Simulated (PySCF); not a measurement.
The PySCF input:
```python
from pyscf import gto, scf, dft

mol = gto.M(
    atom='''
C     0.001157    0.010032    0.110390
C     0.013887    0.120383    1.324638
C    -0.012957   -0.112321   -1.235932
H     0.024832    0.215262    2.368646
H     0.902258   -0.245552   -1.783665
H    -0.939613   -0.078273   -1.779558
''',
    basis='cc-pvdz',
    charge=0,
    spin=1,
    verbose=4,
)

mf = dft.UKS(mol)
mf.xc = 'b97m_v'
mf.kernel()
```

### Question
Predict the number of basis functions from PySCF with B97M-V/cc-pVDZ.

### Answer
57

### Question
What is the computed nuclear repulsion energy (B97M-V/cc-pVDZ)?

### Answer
53.8286 Eh

### Question
Estimate the HOMO energy that B97M-V/cc-pVDZ returns for this input.

### Answer
-5.13 eV

The HOMO energy belongs to the state on which the SCF converged, which isn't shown to be the lowest. The number of basis functions and the nuclear repulsion don't depend on that state.
